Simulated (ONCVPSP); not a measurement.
## How hard is this francium (Fr) ONCV potential?

```
Element                 : francium (Fr)
Generator               : ONCVPSP 4.0.1
Type                    : optimised norm-conserving Vanderbilt (ONCV)
Functional              : PBE
Relativity              : scalar-relativistic
Frozen core             : [Xe] 4f14 5d10
Valence charge          : 9
Reference configuration : 6s2 6p6 (charge +1)
Partial waves           : 6s: rc 2.05 bohr, ncon 4, nbas 8, qcut 2.5 1/bohr, 2 projectors, debl 2.3 Ha; 6p: rc 3.20 bohr, ncon 4, nbas 9, qcut 3.8 1/bohr, 3 projectors, debl 3.1 Ha; d scattering state at 0.08 Ha: rc 2.45 bohr, ncon 4, nbas 9, qcut 4.2 1/bohr, 1 projector; f scattering state at 0.16 Ha: rc 3.35 bohr, ncon 4, nbas 8, qcut 3.7 1/bohr, 3 projectors, debl 3.5 Ha
Local potential         : polynomial inside 1.60 bohr (lpopt 5, dvloc0 0 Ha)
Core correction         : Teter function, fcfact 2.5, rcfact 1.75
```

In the d channel the program set the typed energies aside and used 0.050 Ha.

Question: For each optimised wave give the share of its norm inside rc, the residual kinetic energy above qcut (Ha) and the cutoffs (Ha) for errors of 10, 1, 0.1 and 0.01 mHa per electron.

Answer:

```tsv
wave	norm inside rc	residual KE	10 mHa	1 mHa	0.1 mHa	0.01 mHa
6s	0.729	4.5e-02	16.8	38.9	45.5	69.0
s projector 2	0.080	7.1e-02	6.5	24.3	45.1	51.2
6p	0.890	1.7e-06	2.3	3.1	4.2	6.2
p projector 2	0.132	1.5e-04	4.4	6.4	8.2	32.8
p projector 3	0.147	5.9e-02	13.6	39.1	44.4	55.8
d projector 1	0.081	2.4e-06	1.7	2.6	4.4	7.1
f projector 1	0.400	1.8e-03	5.7	8.3	22.5	28.2
f projector 2	0.176	4.5e-02	21.0	30.7	38.9	58.6
f projector 3	0.137	9.4e-01	25.1	38.0	47.0	68.7
```

The occupied waves need 39 Ha and 46 Ha for 1 and 0.1 mHa. Note: no bound ghost flagged but for a GHOST(-) flag that falls on a real empty level of the atom; GHOST(+) flagged for s at 13.3 eV, p at 151.3 eV, f at 219.4 eV.

Cost: the ONCVPSP run behind this took 6.2 s of wall time on one thread (processor not recorded).
